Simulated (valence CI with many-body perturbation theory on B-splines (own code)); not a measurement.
**Level structure of Db XXV**

Calculated by valence CI with perturbative core correlation (CI+MBPT): three valence electrons over a frozen Dirac-Fock core [Xe] 4f14 5d10, radial functions for each j: 7 s, 7 p, 7 d, 7 f, 4 g, 2 h, with the one-electron correlation potential Σ1, the two-electron term Σ2, the three-electron term Σ3, Breit, model QED; selected CI, second order for the rest, scaled by the run's own slope (own B-spline code, finite nucleus).

No measured spectrum was set against this ion. As an estimate, terms of the open shell hold to a few per cent of their energy, and close levels can change places; configurations with another count of f electrons can be misplaced by thousands of cm⁻¹. Excitations out of the core, of the other parity, are not computed and may begin above about 134 eV (a cautious bound); beyond it only levels of the ground parity were kept, without lifetimes. The start configuration was taken from a lighter ion of the sequence.

Levels 46 to 90 of 198, with energies above the lowest level, (5f5/2 6s^2) J=5/2. "Leading %" is the weight of the configuration and term that name the level; weights of strongly mixed levels are sums over their largest components and can fall short. In the jj column 3d3/2^4 stands for four electrons in 3d with j = 3/2. Lifetimes count E1, E2, E3, M1 and M2 decay at the calculated energies, and are blank where another channel may lead or the interval is too uncertain; long ones can be off by a factor of two.

| No. | Configuration | Term | J | E (cm⁻¹) | Leading % | Lifetime | Leading jj | g |
| --- | --- | --- | --- | --- | --- | --- | --- | --- |
| 46 | 5f3 | 2H° | 11/2 | 184130 | 71 | 9.81 μs | 5f5/2 5f7/2^2 (86 %) | 1.075 |
| 47 | 5f3 | 2D° | 3/2 | 185740 | 33 | 2.21 μs | 5f5/2 5f7/2^2 (93 %) | 1.250 |
| 48 | 5f2.6s | 2S | 1/2 | 190880 | 80 | 74.3 μs | 5f7/2^2 6s (93 %) | 1.944 |
| 49 | 5f3 | 2D° | 5/2 | 192750 | 72 | 2.87 μs | 5f5/2 5f7/2^2 (96 %) | 1.183 |
| 50 | 5f3 | 2H° | 9/2 | 195510 | 52 | 2.00 μs | 5f5/2 5f7/2^2 (82 %) | 1.054 |
| 51 | 5f3 | 4D° | 7/2 | 195920 | 77 | 2.42 μs | 5f5/2 5f7/2^2 (50 %) | 1.340 |
| 52 | 5f3 | 2P° | 1/2 | 198250 | 58 | 953 ns | 5f5/2 5f7/2^2 (98 %) | 0.387 |
| 53 | 5f3 | 4G° | 11/2 | 198380 | 44 | 1.83 μs | 5f5/2 5f7/2^2 (92 %) | 1.114 |
| 54 | 5f3 | 2I° | 13/2 | 202340 | 88 | 1.82 μs | 5f5/2 5f7/2^2 (98 %) | 1.059 |
| 55 | 5f3 | 2D° | 3/2 | 204920 | 47 | 479 ns | 5f5/2 5f7/2^2 (94 %) | 1.009 |
| 56 | 5f3 | 2L° | 17/2 | 205770 | 100 | 1.52 ms | 5f5/2 5f7/2^2 (100 %) | 1.057 |
| 57 | 5f3 | 2F° | 5/2 | 210610 | 50 | 929 ns | 5f5/2 5f7/2^2 (96 %) | 1.003 |
| 58 | 5f3 | 2K° | 15/2 | 219680 | 56 | 15.5 μs | 5f7/2^3 (83 %) | 1.070 |
| 59 | 5f3 | 2G° | 9/2 | 219890 | 69 | 1.09 μs | 5f7/2^3 (56 %) | 1.125 |
| 60 | 5f3 | 2G° | 7/2 | 224490 | 48 | 534 ns | 5f5/2 5f7/2^2 (50 %) | 1.035 |
| 61 | 5f3 | 2F° | 7/2 | 230100 | 59 | 216 ns | 5f5/2 5f7/2^2 (84 %) | 1.082 |
| 62 | 5f3 | 2G° | 9/2 | 233170 | 65 | 851 ns | 5f5/2 5f7/2^2 (54 %) | 1.077 |
| 63 | 5f3 | 2D° | 3/2 | 235940 | 47 | 1.36 μs | 5f7/2^3 (96 %) | 1.085 |
| 64 | 5f3 | 2H° | 11/2 | 236370 | 55 | 944 ns | 5f7/2^3 (90 %) | 1.107 |
| 65 | 5f3 | 2D° | 5/2 | 244410 | 57 | 435 ns | 5f7/2^3 (66 %) | 1.115 |
| 66 | 6s2.6p | 2P° | 1/2 | 270310 | 99 | 187 ns | 6s^2 6p1/2 (99 %) | 0.664 |
| 67 | 5f3 | 2F° | 5/2 | 279500 | 92 | 281 ns | 5f5/2 5f7/2^2 (67 %) | 0.884 |
| 68 | 5f3 | 2F° | 7/2 | 283090 | 72 | 282 ns | 5f7/2^3 (78 %) | 1.113 |
| 69 | 5f.6s.6p | 4G | 5/2 | 290840 | 64 | 2.08 ns | 5f5/2 6s 6p1/2 (100 %) | 0.723 |
| 70 | 5f.6s.6p | 4G | 7/2 | 311600 | 43 | 192 ps | 5f5/2 6s 6p1/2 (96 %) | 1.010 |
| 71 | 5f.6s.6p | 4F | 3/2 | 317360 | 52 | 193 ps | 5f5/2 6s 6p1/2 (99 %) | 0.637 |
| 72 | 5f.6s.6p | 2D | 5/2 | 318960 | 27 | 173 ps | 5f5/2 6s 6p1/2 (97 %) | 1.056 |
| 73 | 5f.6s.6p | 4D | 7/2 | 337550 | 39 | 1.75 ns | 5f7/2 6s 6p1/2 (98 %) | 1.235 |
| 74 | 5f2.6p | 4I° | 9/2 | 352180 | 56 | 85.5 ps | 5f5/2^2 6p1/2 (99 %) | 0.822 |
| 75 | 5f.6s.6p | 2G | 9/2 | 358150 | 37 | 188 ps | 5f7/2 6s 6p1/2 (99 %) | 1.194 |
| 76 | 5f.6s.6p | 2D | 5/2 | 362740 | 40 | 175 ps | 5f7/2 6s 6p1/2 (96 %) | 1.051 |
| 77 | 5f.6s.6p | 2G | 7/2 | 364330 | 47 | 156 ps | 5f7/2 6s 6p1/2 (98 %) | 1.051 |
| 78 | 5f2.6p | 2G° | 7/2 | 368780 | 41 | 75.8 ps | 5f5/2^2 6p1/2 (98 %) | 0.847 |
| 79 | 5f2.6p | 4G° | 5/2 | 369040 | 53 | 82.4 ps | 5f5/2^2 6p1/2 (96 %) | 0.745 |
| 80 | 5f2.6p | 2D° | 3/2 | 378570 | 44 | 78.4 ps | 5f5/2^2 6p1/2 (93 %) | 0.776 |
| 81 | 5f2.6p | 4I° | 11/2 | 399360 | 52 | 81.2 ps | 5f5/2 5f7/2 6p1/2 (100 %) | 0.999 |
| 82 | 5f2.6p | 4H° | 9/2 | 399870 | 28 | 80.3 ps | 5f5/2 5f7/2 6p1/2 (100 %) | 1.036 |
| 83 | 5f2.6p | 4G° | 7/2 | 403380 | 36 | 81.3 ps | 5f5/2 5f7/2 6p1/2 (99 %) | 1.038 |
| 84 | 5f2.6p | 4F° | 5/2 | 407140 | 36 | 80.3 ps | 5f5/2 5f7/2 6p1/2 (99 %) | 1.116 |
| 85 | 5f2.6p | 4D° | 1/2 | 409630 | 44 | 79.7 ps | 5f5/2^2 6p1/2 (92 %) | 0.698 |
| 86 | 5f2.6p | 2H° | 9/2 | 412690 | 31 | 76.7 ps | 5f5/2 5f7/2 6p1/2 (99 %) | 1.047 |
| 87 | 5f2.6p | 2F° | 7/2 | 416870 | 36 | 75.4 ps | 5f5/2 5f7/2 6p1/2 (99 %) | 1.100 |
| 88 | 5f2.6p | 2I° | 13/2 | 423430 | 37 | 81.4 ps | 5f5/2 5f7/2 6p1/2 (86 %) | 1.050 |
| 89 | 5f2.6p | 2D° | 3/2 | 423780 | 28 | 80.8 ps | 5f5/2 5f7/2 6p1/2 (93 %) | 1.208 |
| 90 | 5f2.6p | 4G° | 11/2 | 427900 | 38 | 75.8 ps | 5f5/2 5f7/2 6p1/2 (73 %) | 1.137 |

Where two levels of one J and parity lie close, their mixing, g and order are uncertain.

Timing: the run behind this took 1.8 min of wall time on one thread of Intel Xeon at 2.3 GHz. The host was shared, so the time is rough.
